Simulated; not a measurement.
Gas-phase electronic energies from the program, PBE0-D4/def2-TZVP geometries. CCSD(T)/CBS is the MP2 limit (def2-TZVPP, def2-QZVPP) plus CCSD(T) − MP2 in def2-TZVPP, frozen cores. This one scheme is used for every species. Functionals use def2-TZVPP. For Se outer-core shells are correlated without core-valence functions, which leaves a few kJ/mol of doubt a bond. Scalar relativity is left out up to krypton. Each species was taken in one conformer, which may not be the lowest.

`C[SiH](N)[SeH]` + `C#CN` → `NC#C[SeH]` + `C[SiH2]N`  (formal exchange of groups at the Se–Si bond)

`C[SiH](N)[SeH]`:

```xyz
11

C    -0.395   -0.955   -1.095
Si    0.030    0.020    0.431
N    -0.558    1.612    0.216
Se    2.281    0.259    0.771
H     0.043   -0.495   -1.984
H    -1.480   -1.015   -1.230
H    -0.010   -1.973   -1.013
H    -0.471   -0.707    1.634
H    -1.380    1.792   -0.336
H    -0.393    2.332    0.899
H     2.334   -0.872    1.706
```

`C#CN`:

```xyz
6

C     0.682    1.274    0.040
C     0.152    0.199   -0.049
N    -0.405   -1.014   -0.204
H     1.149    2.224    0.124
H    -0.192   -1.677    0.526
H    -1.387   -1.006   -0.437
```

`NC#C[SeH]`:

```xyz
7

N     0.306    1.676    0.102
C     0.152    0.359   -0.007
C    -0.058   -0.831   -0.082
Se   -0.128   -2.628   -0.278
H     0.894    2.018    0.846
H     0.359    2.212   -0.749
H    -1.524   -2.806    0.168
```

`C[SiH2]N`:

```xyz
10

C    -1.335   -0.269   -0.322
Si    0.325   -0.282    0.541
N     1.554    0.706   -0.148
H    -2.040   -0.927    0.193
H    -1.245   -0.615   -1.355
H    -1.763    0.737   -0.339
H     0.843   -1.679    0.542
H     0.130    0.184    1.942
H     2.008    0.439   -1.005
H     1.523    1.707   -0.049
```

```
          level  ΔE (kJ/mol)
      r2SCAN-D4        105.7
  HF/def2-TZVPP        107.3
 MP2/def2-TZVPP        107.4
CCSD/def2-TZVPP        106.6
  HF/def2-QZVPP        106.9
 MP2/def2-QZVPP        112.4
  MP2/CBS(def2)        116.3
 CCSD/CBS(def2)        115.5
```

(1) What does CCSD(T)/CBS give? (Best estimate.)

Largest T1 diagnostic among the species: 0.012.

Answers

(1) Computed: +114.6 kJ/mol. The listed levels differ from it by -8.9, -7.3, -7.2, -8.0, -7.7, -2.2, 1.7, 0.9 kJ/mol.

From PBE to PBE0 (25 % exact exchange), in def2-TZVPP and without D4, ΔE moves by +5.9 kJ/mol. The D4 term adds +6.1 kJ/mol with B3LYP and +3.3 kJ/mol with PBE0; it sums over pairs of atoms, weighted by their polarisabilities, and B3LYP, whose exchange is more repulsive, gets the larger term.

B3LYP here is the variant with VWN-RPA as its local correlation; programs differ in this.

CCSD(T)/CBS has its own doubt, a few kJ/mol and more with outer-core shells, so smaller differences from it don't rank the levels.

Wall times of runs on species here (6 to 11 atoms): PBE0-D4/def2-TZVPP single point (4 runs), 0.6 to 4.4 s each on 2 to 4 threads; r2SCAN-D4/def2-TZVPP single point (4 runs), 0.95 to 4.6 s each on 2 to 4 threads; MP2/def2-QZVPP single point (3 runs), 15 to 23 s each on 2 to 4 threads; CCSD(T)/def2-TZVPP single point (4 runs), 3.3 s to 2.7 min each on 2 to 4 threads; PBE0-D4/def2-TZVP vibrational analysis (3 runs), 15 to 96 s each on 2 threads; CCSD(T)/def2-QZVPP single point, 2.9 min on 2 threads. They ran on AMD EPYC 7B13 or Arm Neoverse V2 (where recorded). Some hosts were shared, so the times are rough. The program was a development build.
